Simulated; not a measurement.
Program: an electronic-structure code. Geometries: PBE0-D4/def2-TZVP. ΔE: electronic, gas phase. CBS: MP2 limit from def2 TZ/QZ plus the TZ coupled-cluster correction, frozen cores. DFT in def2-TZVPP. One conformer a species, not always the lowest.

Reaction (redistribution): `F[CH]1[CH2][Al]1[SiH3]` + `OC[SiH](O)F` → `[OH][Al]1[CH2][CH]1F` + `O[SiH](F)C[SiH3]`

`F[CH]1[CH2][Al]1[SiH3]`:

Z-matrix (Å, degrees):
```
C
C 1 1.531
Al 1 1.933 2 66.4
F 1 1.384 2 116.7 3 -125.8
H 1 1.093 2 111.4 3 108.7
H 2 1.087 1 119.6 3 -134.7
H 2 1.099 1 110.8 3 95.4
Si 3 2.439 1 161.6 2 -170.4
H 8 1.486 3 111.9 1 15.3
H 8 1.488 3 110.4 1 136.8
H 8 1.489 3 108.5 1 -104.4
```

`OC[SiH](O)F`:

```xyz
10

O     1.307    0.846    0.665
C     0.738   -0.464    0.557
Si   -0.771   -0.350   -0.548
O    -1.779    0.799    0.018
F    -0.200    0.078   -1.985
H     1.693    1.074   -0.185
H     0.450   -0.759    1.570
H     1.477   -1.200    0.215
H    -1.560   -1.586   -0.729
H    -1.356    1.562    0.422
```

`[OH][Al]1[CH2][CH]1F`:

```xyz
9

O     0.262   -1.041    2.387
Al    0.110   -0.282    0.894
C    -0.637   -0.060   -0.845
C     0.589    0.867   -0.553
F     1.587    0.870   -1.505
H    -0.375   -1.641    2.772
H    -0.290   -0.965   -1.365
H    -1.494    0.354   -1.371
H     0.248    1.898   -0.414
```

`O[SiH](F)C[SiH3]`:

Z-matrix (Å, degrees):
```
Si
F 1 1.601
C 1 1.851 2 107.0
O 1 1.633 2 109.6 3 -123.6
H 1 1.476 2 108.0 3 122.1
Si 3 1.878 1 115.4 2 57.8
H 3 1.096 1 107.9 2 179.4
H 3 1.096 1 109.4 2 -64.5
H 4 0.958 1 119.2 2 67.4
H 6 1.487 3 110.1 1 52.3
H 6 1.485 3 110.4 1 -67.8
H 6 1.487 3 110.3 1 171.9
```

```
  level  ΔE (kJ/mol)
PBE0-D4       -209.5
   PBE0       -207.5
```

(1) What does CCSD(T)/CBS give? (Estimate.)

Largest T1 diagnostic among the species: 0.014.

Results:

(1) The calculation gave: -231.4 kJ/mol. The listed levels differ from it by 21.9, 23.9 kJ/mol.

From PBE to PBE0 (25 % exact exchange), in def2-TZVPP and without D4, ΔE moves by −9.7 kJ/mol. The D4 term adds −3.5 kJ/mol with B3LYP and −1.9 kJ/mol with PBE0; it sums over pairs of atoms, weighted by their polarisabilities, and B3LYP, whose exchange is more repulsive, gets the larger term.

B3LYP here is the variant with VWN-RPA as its local correlation; programs differ in this.

CCSD(T)/CBS has its own doubt, a few kJ/mol and more with outer-core shells, so smaller differences from it don't rank the levels.

Wall-clock times of runs on species here (9 to 12 atoms): PBE0-D4/def2-TZVPP single point (4 runs), 2.7 to 7 s each; PBE0-D4/def2-TZVP relaxation (4 runs), 33 to 88 s each; PBE0-D4/def2-TZVP vibrational analysis (2 runs), 91 s to 5.2 min each; CCSD(T)/def2-TZVPP single point (4 runs), 2.6 to 4.8 min each. They ran on 2 to 4 threads of Arm Neoverse N1 or Arm Neoverse V1 (where recorded). Some hosts were shared, and the program was a development build.
